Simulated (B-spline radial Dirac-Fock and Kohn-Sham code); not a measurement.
Bh⁷⁺: non-radiative channels of the M4 vacancy

System: the Bh⁷⁺ ion, [Rn] 5f14 (predicted ground configuration).

Input file task.json (cfg lists n, l and occupation; rrms is the nuclear radius in fm):

```json
{"items": [{
  "Z": 107,
  "q": 7,
  "cfg": [[1, 0, 2], [2, 0, 2], [2, 1, 6], [3, 0, 2], [3, 1, 6], [3, 2, 10], [4, 0, 2], [4, 1, 6], [4, 2, 10], [4, 3, 14], [5, 0, 2], [5, 1, 6], [5, 2, 10], [5, 3, 14], [6, 0, 2], [6, 1, 6]],
  "A": 270,
  "rrms": 5.9733,
  "do": ["binding", "quiet", "decay"],
  "holes": ["K", "L1", "L2", "L3", "M1", "M2", "M3", "M4", "M5", "N1", "N2", "N3", "N4", "N5", "N6", "N7"]
}]}
```

Command: `python xray_run.py task.json out`

Model: one-electron (LDA, Dirac) transition rates at Dirac-Fock energies. Program: a radial atomic solver. Kinetic energies are configuration averages from the vacuum level; the two-hole energies are estimated from single-hole states.

```csv
transition,kinetic energy (eV),width (meV),share (%)
M4-M5O6,196.0,316,6.1
M4-N1N4,1718.6,134,2.6
M4-N3N4,2512.6,211,4.1
M4-N4N4,2867.7,202,3.9
M4-N4N5,2962.7,385,7.5
M4-N4N6,3434.0,254,4.9
M4-N4N7,3456.7,293,5.7
M4-N5N6,3526.0,316,6.1
M4-N6N6,3993.5,314,6.1
M4-N6N7,4018.9,885,17.2
```

The listed channels hold 64 % of the non-radiative rate. Summed by principal shells, of 5.14 eV in all: MNN 68.1 %, MNO 21.6 %, MMO 7.4 %, MOO 1.7 %, MNP 0.8 %, MMP 0.2 %.

Values without a named source are computed, but for edge energies of neutral atoms, which are taken from tables.
